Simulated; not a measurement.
Reaction (SMILES): C1(=CC1)[CH2] → [CH2-]C1=CC1 (an electron is taken up)
Each molecule is optimised on its own at B3LYP-D3(BJ)/def2-TZVP, one conformer each, not searched for the lowest. Markedly spin-contaminated UHF reference, which strains HF and MP2: [CH2]C1=CC1.

Property: adiabatic electron affinity (0 K, with B3LYP-D3(BJ) harmonic zero-point energies), positive where the reaction releases energy, in eV. Cores are frozen in the correlated levels unless marked. UHF or UKS for open shells. No spin-orbit coupling. Non-relativistic. Anions need diffuse functions: aug- sets have them; def2-D sets add few; the other sets have none. Basis-set limits of correlation are two-point, X^-3; Hartree-Fock from the larger set. [CCSD(T)-MP2]/basis is that difference in the basis named.

```json
[
 {"level": "B3LYP/def2-TZVPD", "program": "unnamed code", "adiabatic electron affinity (eV)": "0.81"},
 {"level": "BHLYP/def2-TZVPD", "program": "unnamed code", "adiabatic electron affinity (eV)": "0.48"},
 {"level": "CAM-B3LYP-D3(BJ)/def2-TZVPD", "program": "unnamed code + dftd3", "adiabatic electron affinity (eV)": "0.76"},
 {"level": "RPA@PBE/cc-pVTZ", "program": "unnamed code", "adiabatic electron affinity (eV)": "0.91"},
 {"level": "RI-MP2/CBS(aug-cc-pVTZ,aug-cc-pVQZ)+[CCSD(T)-MP2]/aug-cc-pVTZ", "program": "unnamed code", "adiabatic electron affinity (eV)": "?"}
]
```

**Question.** Complete the blanks.

**Answer.** 
- RI-MP2/CBS(aug-cc-pVTZ,aug-cc-pVQZ)+[CCSD(T)-MP2]/aug-cc-pVTZ, adiabatic electron affinity (eV): 0.93
